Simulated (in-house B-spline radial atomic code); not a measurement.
**PBE hybrid excitations of Og VII (Og6+)**

Method: PBE hybrid with 0.7 exact exchange. Computed with an all-electron radial atomic-structure program (B-spline basis): linear response of the closed shell [Rn] 5f14 6d10 7s2 with the functional's adiabatic kernel; scalar-relativistic (spin-free one-electron X2C), finite nucleus, no spin-orbit coupling, no double excitations, S, P, D and F terms only; shells from n = 5 respond. Only terms of natural parity with L up to 3 were computed.

The configuration is carried over from the isoelectronic series.

Spin-orbit coupling is strong here, so these LS terms don't match observed levels.

Command:
```bash
python run_td.py task.json out
```
Settings (radii: box in bohr, nucleus in fm):
```
Z                        118
electrons                112
configuration            [Rn] 5f14 6d10 7s2
hamiltonian              x2c
method                   pbeh
box_radius               14.35
exact_exchange_fraction  0.7
rms_radius               6.13519
intervals                69
```

Time taken, with all properties: 3.6 s on 1 thread of Intel(R) Xeon(R) Platinum 8559C (Emerald Rapids), on a shared host.

The lowest states, in the order of their Tamm-Dancoff energies; the method's threshold (minus the highest occupied level) is 91.76 eV. Labels give the largest channel, * marks a mixed state, and oscillator strengths are full-response dipole values. Semilocal kernels can invert the small singlet-triplet splittings of Rydberg terms. Energies in eV:

```tsv
state	full response	Tamm-Dancoff	oscillator strength
7s → 7p 3P	24.627	24.769	-
7s → 7p 1P	?	?	?
6d → 7p 3P	37.63	37.70	-
6d → 7p 3F	37.87	37.99	-
6d → 7p 1F	38.81	38.84	-
6d → 7p 1P	39.79	39.90	1.61
7s → 6f 3F	42.74	42.80	-
7s → 6f 1F	44.00	44.05	-
7s → 8s 3S	?	?	-
7s → 7d 3D	47.01	47.02	-
7s → 8s 1S	47.24	47.29	-
7s → 7d 1D	47.48	47.49	-
6d → 6f 3P	54.36	54.43	-
7s → 8p 3P	56.06	56.06	-
7s → 8p 1P	56.10	56.11	0.151
6d → 6f 3F	56.27	56.31	-
```

Where does 7s → 7p 1P lie?

At 27.629 eV in full response, 27.897 eV in Tamm-Dancoff, oscillator strength 1.73.

Where does 7s → 8s 3S lie?

At 46.44 eV in full response, 46.45 eV in Tamm-Dancoff.

How large is the singlet-triplet splitting of 7s → 7p (P terms) in Tamm-Dancoff?

3.13 eV, from the unrounded values.

What polarisabilities and dispersion coefficient does the method give?

Dipole 4.856 bohr³, quadrupole 7.82 bohr⁵, C6 32.28 hartree·bohr⁶ for two such species.
